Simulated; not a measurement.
Problem. Numerical settings for neutral mendelevium, [Rn] 5f13 7s2. All-electron calculation, scalar-relativistic Kohn-Sham, r2SCAN, spin-polarised, spherical densities, finite nucleus; open shells are filled with parallel spins first (spin-orbit coupling, left out, can overturn this in heavy ions); meta-GGA in the generalised Kohn-Sham scheme; Fermi nuclear charge, rms radius 5.89 fm (estimated from 0.836 A^(1/3) + 0.57 fm). Program: a radial shooting solver on a logarithmic mesh with Libxc functionals. The defaults (mesh step 0.008 in ln r, mesh end at 40 bohr or more with all orbitals vanishing there, Anderson mixing 0.5 over 9 steps, residual threshold near 1e-9 with the energy settled to 1e-9 hartree or 1e-11 of itself, here a cap of 93 iterations) give E = -35612.709 hartree and 7s at -4.151 eV in 13 iterations. Times are rough (one thread of a shared host). One setting is changed at a time: mesh step in ln r 0.12; mesh step in ln r 0.05; mesh step in ln r 0.03; mesh end (bohr) 8; mesh end (bohr) 12; residual threshold 0.001; residual threshold 1e-16; mixing 2.5; linear mixing, mixing 0.2; linear mixing, mixing 1; mixing history 2; iteration cap 5. Which runs fail to converge, and which converge to a wrong energy?

Solution. Not converged within the cap: mesh step in ln r 0.12; residual threshold 1e-16; linear mixing, mixing 1; iteration cap 5. Settings that end as converged yet miss the energy by more than 1 mhartree: mesh end (bohr) 8 (+0.0115 hartree).

Time and hardware: 13 timed runs behind this (4 unconverged or failed) lasted 0.01 to 5.7 s of wall time each (median 0.42 s), on one thread of Arm Neoverse N1. The machines were shared with other jobs.
